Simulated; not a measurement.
`O[SiH2]/C=[CH]\[GeH2][OH]` + `N[SiH](O)O` → `O[SiH2]N[SiH](O)O` + `C=[CH][GeH2][OH]`  (ligand exchange at the Si–C bond)

Computed with an electronic-structure code on PBE0-D4/def2-TZVP structures; ΔE is electronic, products minus reactants. CCSD(T)/CBS adds triple-zeta CCSD(T) − MP2 to the extrapolated MP2 energy (def2 sets, frozen cores). This one scheme is used for every species. Functionals use def2-TZVPP. For Ge outer-core shells are correlated without core-valence functions, which leaves a few kJ/mol of doubt a bond. Scalar relativity is left out up to krypton. One conformer a species, not always the lowest.

```tsv
level	ΔE (eV)
ωB97X-V	-0.80
ωB97M-V	-0.81
r2SCAN	-0.80
HF/def2-TZVPP	-0.90
CCSD/def2-TZVPP	-0.83
HF/def2-QZVPP	-0.91
MP2/def2-QZVPP	-0.81
HF/CBS(def2)	-0.91
```

What does CCSD(T)/CBS give? (Estimate.)

The calculation gave: -0.80 eV. The listed levels differ from it by 0.00, -0.01, 0.00, -0.10, -0.03, -0.11, -0.01, -0.11 eV.

Largest T1 diagnostic among the species: 0.012.

From PBE to PBE0 (25 % exact exchange), in def2-TZVPP and without D4, ΔE moves by −0.04 eV. In def2-TZVPP, CCSD(T) changes the Hartree–Fock value by +0.08 eV (the triples alone add +0.01 eV) and MP2 changes it by +0.08 eV.

CCSD(T)/CBS has its own doubt, a few kJ/mol and more with outer-core shells, so smaller differences from it don't rank the levels.

Wall-clock times of runs on species here (9 to 14 atoms): PBE0-D4/def2-TZVPP single point (4 runs), 2.3 to 4.9 s each on 2 to 4 threads, plus one NVIDIA H100 GPU for 2 of the runs; PBE0-D4/def2-TZVP vibrational analysis (2 runs), 1.7 min each on 2 threads, plus one NVIDIA H100 GPU for one of the runs. They ran on AMD EPYC 7R13 or Arm Neoverse V2. The hosts and some GPUs were shared with other jobs. The program was a development build.
